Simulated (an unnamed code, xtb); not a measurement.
**Relative energy of two isomers of C3H7BS**

We compare X, `BC1(S)CC1`, a singlet, with Y, `B[C@@H]1C[C@@H]1S`, a singlet. Both are isolated molecules in the gas phase, relaxed with PBE-D3(BJ)/def2-SVP; the shapes shown needn't be the lowest conformers.

X (Å):

```xyz
12

C     0.3409   -0.8369   -0.3586
C    -0.3018    0.3556    0.3891
C     1.1721    0.2268    0.4128
B     0.3912   -0.7559   -1.8918
S     0.0753   -2.4288    0.4882
H     0.3335   -1.7427   -2.5990
H     0.5173    0.3450   -2.4042
H     1.2536   -3.0027    0.1137
H    -0.7707    1.1391   -0.2252
H    -0.8610    0.0826    1.2982
H     1.7843    0.9196   -0.1850
H     1.6458   -0.1540    1.3303
```

Y (Å):

| atom | x (Å) | y (Å) | z (Å) |
| --- | --- | --- | --- |
| C | -0.0033 | -0.7207 | 0.2681 |
| C | 1.3291 | 0.0750 | 0.4299 |
| C | 1.3042 | -1.1694 | -0.3881 |
| B | -1.0746 | 0.1604 | -0.3863 |
| S | 1.6432 | -1.0083 | -2.1514 |
| H | -2.1135 | 0.3914 | 0.2066 |
| H | -0.8676 | 0.6856 | -1.4632 |
| H | -0.2605 | -1.3095 | 1.1649 |
| H | 1.7988 | 0.0596 | 1.4254 |
| H | 1.4115 | 1.0347 | -0.1055 |
| H | 1.7552 | -2.0620 | 0.0772 |
| H | 0.7894 | -1.9878 | -2.5656 |

Q: Which of the two would you expect CCSD(T)/def2-SVP + ΔMP2/def2-TZVPP electronic energies to favour?

A: Too close to call at this level: CCSD(T)/def2-SVP + ΔMP2/def2-TZVPP gives E(Y) − E(X) = +5.92 kJ/mol.

Level by level:

```json
{"level": "GFN2-xTB", "geometry": "GFN2-xTB", "E(Y) − E(X) (kJ/mol)": "+4.79", "departure from the last row (kJ/mol)": "−1.13", "job, with rough time for the two": "optimisation"}
{"level": "HF/STO-3G", "geometry": "GFN2-xTB", "E(Y) − E(X) (kJ/mol)": "−6.56", "departure from the last row (kJ/mol)": "−12.48", "job, with rough time for the two": "single point, 1.6 s"}
{"level": "r2SCAN-D4/def2-SVP", "geometry": "GFN2-xTB", "E(Y) − E(X) (kJ/mol)": "+2.32", "departure from the last row (kJ/mol)": "−3.60", "job, with rough time for the two": "single point, 9.6 s"}
{"level": "PBE-D3(BJ)/def2-SVP", "geometry": "PBE-D3(BJ)/def2-SVP", "E(Y) − E(X) (kJ/mol)": "+1.96", "departure from the last row (kJ/mol)": "−3.96", "job, with rough time for the two": "optimisation, 84 s"}
{"level": "HF/def2-SVP", "geometry": "PBE-D3(BJ)/def2-SVP", "E(Y) − E(X) (kJ/mol)": "+5.69", "departure from the last row (kJ/mol)": "−0.23", "job, with rough time for the two": "part of the CCSD(T) run"}
{"level": "MP2/def2-SVP", "geometry": "PBE-D3(BJ)/def2-SVP", "E(Y) − E(X) (kJ/mol)": "+5.77", "departure from the last row (kJ/mol)": "−0.15", "job, with rough time for the two": "part of the CCSD(T) run"}
{"level": "CCSD(T)/def2-SVP", "geometry": "PBE-D3(BJ)/def2-SVP", "E(Y) − E(X) (kJ/mol)": "+5.67", "departure from the last row (kJ/mol)": "−0.25", "job, with rough time for the two": "single point"}
{"level": "CCSD(T)/def2-SVP + ΔMP2/def2-TZVPP", "geometry": "PBE-D3(BJ)/def2-SVP", "E(Y) − E(X) (kJ/mol)": "+5.92", "departure from the last row (kJ/mol)": "", "job, with rough time for the two": "single point, 66 s"}
```

As drawn, both hold the same kinds of bond in the same numbers.

HF/STO-3G puts the two in the other order. PBE-D3(BJ)/def2-SVP finds them nearly level. The largest departure from CCSD(T)/def2-SVP + ΔMP2/def2-TZVPP is that of HF/STO-3G, 12.48 kJ/mol. The last row adds to CCSD(T) the change of the MP2 difference between the two basis sets, here +0.25 kJ/mol.

With harmonic frequencies from PBE-D3(BJ)/def2-SVP (ideal gas, rigid rotor, one conformer each, 298.15 K, 1 atm): the zero-point term adds +1.17 kJ/mol; ΔH is +6.67 and ΔG +7.95 kJ/mol.

The correlated steps freeze 9 core orbitals. Programs: unnamed code, xtb 6.7.1; the last row on 2 threads of Intel(R) Xeon(R) Processor @ 2.50GHz (Skylake/Cascade Lake) on a shared host.
